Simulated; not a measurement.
Reactions of FGaH4OSSi (`[OH][Ga]([SH])[SiH2]F`).

Program: an electronic-structure code. Geometries: PBE0-D4/def2-TZVP. ΔE: electronic, gas phase. CCSD(T)/CBS adds triple-zeta CCSD(T) − MP2 to the extrapolated MP2 energy (def2 sets, frozen cores). This one scheme is used for every species, atoms too. No spin–orbit coupling; open shells (•) take unrestricted orbitals. Spin–orbit coupling would lower the free atoms: a little for F, O, S, Si; clearly for Ga. For Ga outer-core shells are correlated without core-valence functions, so the limit isn't a true one: a few kJ/mol of doubt a bond, and 10 to 20 or more in all where bonds break to atoms. Scalar relativity is left out up to krypton. Each species was taken in one conformer, which may not be the lowest.

Order these by ΔE at CCSD(T)/CBS, lowest first. (Estimate.)
A. `[OH][Ga]([SH])[SiH2]F` → `[OH][Ga]([F])[SH]` + `[SiH2]`
B. `[OH][Ga]([SH])[SiH2]F` → F• + Ga• + 4 H• + O• + S• + Si•
C. `[OH][Ga]([SH])[SiH2]F` + `OC[SiH2]F` → `[OH][Ga]([OH])[SH]` + `F[SiH2]C[SiH2]F`
D. `[OH][Ga]([SH])[SiH2]F` + H₂O → `[OH][Ga]([OH])[SH]` + `F[SiH3]`
E. `[OH][Ga]([SH])[SiH2]F` + `C[SiH2]O` → `C[SiH2]O[SiH2]F` + `[OH][GaH][SH]`
F. `[OH][Ga]([SH])[SiH2]F` + H₂S → `[OH][Ga]([SH])[SH]` + `F[SiH3]`
G. `[OH][Ga]([SH])[SiH2]F` + `PS` → `[OH][Ga]([SH])[SH]` + `F[SiH2]P`
H. `[OH][Ga]([SH])[SiH2]F` + `N[SiH](O)F` → `O[SiH](F)N[SiH2]F` + `[OH][GaH][SH]`

C (-1.87 eV), E (-1.32 eV), G (-0.98 eV), F (-0.82 eV), H (-0.72 eV), D (-0.47 eV), A (+3.02 eV), B (+30.35 eV).

Largest T1 diagnostic: 0.014, for `[SiH2]`.

Wall times of runs on species here (3 to 12 atoms): PBE0-D4/def2-TZVP relaxation (17 runs), 0.6 s to 4 min each on 2 to 4 threads, plus one NVIDIA H100 GPU for one of the runs; PBE0-D4/def2-TZVP vibrational analysis (14 runs), 0.8 s to 4.7 min each on 2 to 4 threads. They ran on various AMD EPYC, Arm Neoverse and Intel Xeon processors (where recorded). Some hosts and some GPUs were shared, so the times are rough. The program was a development build.
